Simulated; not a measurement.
Compare A (`[SiH3]C[S][GaH2]`) with its isomer B (`[CH3][GaH][SiH2]S`).

Computed with an electronic-structure code on PBE0-D4/def2-TZVP structures; ΔE is electronic, products minus reactants. CCSD(T)/CBS adds triple-zeta CCSD(T) − MP2 to the extrapolated MP2 energy (def2 sets, frozen cores). DFT in def2-TZVPP. B3LYP here is the variant with VWN-RPA as its local correlation; programs differ in this. For Ga outer-core shells are correlated without core-valence functions, which leaves a few kJ/mol of doubt a bond. Scalar relativity is left out up to krypton. Each species was taken in one conformer, which may not be the lowest. Close contacts that the SMILES don't draw, and that count in the energies: S···Ga 2.84 Å in `[CH3][GaH][SiH2]S`.

Which isomer does CCSD(T)/CBS put lower? Give the gap. (Best estimate.)

The calculation gave: B, by 4.9 kcal/mol.

Give E(B) − E(A) in kcal/mol with PBE-D4, CCSD(T)/def2-TZVPP, B3LYP-D4, B2PLYP, PBE0-D4, HF/def2-TZVPP, B3LYP. (An estimate is asked.)

Computed: PBE-D4 -7.6, CCSD(T)/def2-TZVPP -4.9, B3LYP-D4 -3.9, B2PLYP -4.2, PBE0-D4 -6.5, HF/def2-TZVPP 1.1, B3LYP -4.5. The order is the other way round with HF/def2-TZVPP.

Largest T1 diagnostic: 0.013.

In def2-TZVPP, CCSD(T) changes the Hartree–Fock value by −6.0 kcal/mol (the triples alone add −0.5 kcal/mol) and MP2 changes it by −5.7 kcal/mol. From PBE to PBE0 (25 % exact exchange), in def2-TZVPP and without D4, E(B) − E(A) moves by +1.1 kcal/mol.

Wall times of runs on species here (11 atoms): PBE-D4/def2-TZVPP single point (2 runs), 2.4 to 4.1 s each on 2 to 4 threads; CCSD(T)/def2-TZVPP single point (2 runs), 38 s to 2.3 min each on 2 to 4 threads, plus one NVIDIA H100 GPU for one of the runs. They ran on AMD EPYC 7R13 or Arm Neoverse V2. The hosts and some GPUs were shared, and the program was a development build.
